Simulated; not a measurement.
Several starts with the same atoms were relaxed. [TiCl3(OH)]+. Multiplicity 2 throughout.

Start A:

```xyz
6

Ti     0.0093    -0.6166    -0.0068
Cl     0.0093    -0.6166     2.1188
Cl     0.0093    -0.6166    -2.1362
Cl     2.1365    -0.6166    -0.0068
O     -0.8247     0.8279    -0.0068
H     -1.3395     1.6387     0.0377
```
Charge +1, spin multiplicity 2.

Level of theory: PBE/def2-TZVP, unrestricted.

```tsv
	start	first stationary point	final structure	point group	ΔE (kcal/mol)
A	ligands placed rigidly round Ti1: seesaw	minimum	same bonds, four-coordinate with largest angles of 115° and 115°	Cs	0.0
B	square planar, trans Cl/Cl, Cl/O	minimum	same bonds, four-coordinate with largest angles of 115° and 115°	Cs	0.0
C	reference geometry (rough parent molecule geometry)	minimum	same bonds, four-coordinate with largest angles of 115° and 115°	Cs	0.0
D	trigonal monopyramidal, O at the apex	first-order saddle (Cs; tetrahedral; against the end: Cl–Ti 2.22/2.23 against 2.14/2.27 Å; sorted bond angles differing by up to 27°, perhaps another electronic state)	same bonds, four-coordinate with largest angles of 115° and 115°	Cs	0.0
E	seesaw, trans Cl/O	minimum	same bonds, four-coordinate with largest angles of 115° and 115°	Cs	0.0
F	square pyramidal with the centre at the apex	minimum	same bonds, four-coordinate with largest angles of 115° and 115°	Cs	0.0
G	ligands placed rigidly round Ti1: trigonal monopyramidal	minimum	same bonds, four-coordinate with largest angles of 116° and 115°	Cs	0.0
```

A symmetric start tends to keep its symmetry and may stop on a saddle point; such points were followed down their imaginary modes. ΔE is the electronic energy of the final structure above the lowest one found. Bonds are judged by distance (1.2 times the sum of covalent radii, 1.32 for bridging hydrogen, 1.5 where pieces are held stiffly; atoms across a flat four-ring of two O, N, S or halogen bridges, and doubly bridged s-block atoms, are not joined). These are local relaxations, not a global search.
The multiplicity was held at 2; other spin states were not compared, and one may lie lower.
